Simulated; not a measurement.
(arene)W(CO)3: PBE-D4/def2-SVP single points on relaxed structures, gas phase. Core potentials for W, no spin–orbit coupling. Singlets are spin-restricted. Names give formal oxidation states. The structures are stationary points that may keep the symmetry of their start.

| species | atoms | state | geometry | HOMO (eV) | LUMO (eV) | gap (eV) | point group (within 0.1 Å) |
| --- | --- | --- | --- | --- | --- | --- | --- |
| W(C6H5Cl)(CO)3 (C9H5ClO3W) | 19 | singlet | r2SCAN-D4/def2-SVP | -5.31 | -2.51 | 2.80 | Cs |
| W(C6H5NMe2)(CO)3 (C11H11NO3W) | 27 | singlet | PBE-D4/def2-SVP | -4.73 | -2.13 | 2.60 | – |

(1) Estimate the rows for W(C6H5CF3)(CO)3 (C10H5F3O3W) (singlet, PBE-D4/def2-SVP geometry).

(1) 
```csv
species,atoms,state,geometry,HOMO (eV),LUMO (eV),gap (eV),point group (within 0.1 Å)
W(C6H5CF3)(CO)3 (C10H5F3O3W),22,singlet,PBE-D4/def2-SVP,-5.52,-2.82,2.70,–
```

The gap (eV) runs from 2.60 (W(C6H5NMe2)(CO)3) to 2.80 (W(C6H5Cl)(CO)3).

Cost: 9 of the runs behind this (inputs of 19 to 27 atoms) needed 2.6 to 75 s of wall time each (median 7.5 s), on one NVIDIA H100 GPU, with 2 threads of AMD EPYC 7R13. The hosts and some GPUs were shared, and the program was a development build.
